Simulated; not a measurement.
The numbers below are computed, except where a source is named.
Isoelectronic series with 82 electrons, all held in the configuration [Hg] 6p2, which need not be the ground one along the series. Level of theory: scalar-relativistic Kohn-Sham, PBEsol, spin-polarised, spherical densities, point nucleus; open shells are filled with parallel spins first (spin-orbit coupling, left out, can overturn this in heavy ions) (a radial shooting solver on a logarithmic mesh with Libxc functionals). Total energies (hartree) and orbital eigenvalues (eV):

ion,E (hartree),6p up,6s down,6s up
Pb,-20876.3431,-3.9648,-11.4107,-12.4411
Fr5+,-24246.8446,-59.3197,-76.8467,-78.7274
U10+,-27948.9333,-143.4191,-173.0194,-175.4382
Bk15+,-32005.9497,-251.7889,-296.3888,-299.2550
No20+,-36448.9620,-383.1909,-446.8261,-450.0848
Bh25+,-41319.8878,-537.1950,-625.3639,-628.9682
Cn30+,-46677.5906,-713.7224,-833.9847,-837.8847
Ts35+,-52609.9703,-912.8790,-1075.883,-1080.016

Time and hardware: 8 timed runs behind this took 0.26 to 0.31 s of wall time each (median 0.28 s), on one thread (processor not recorded).
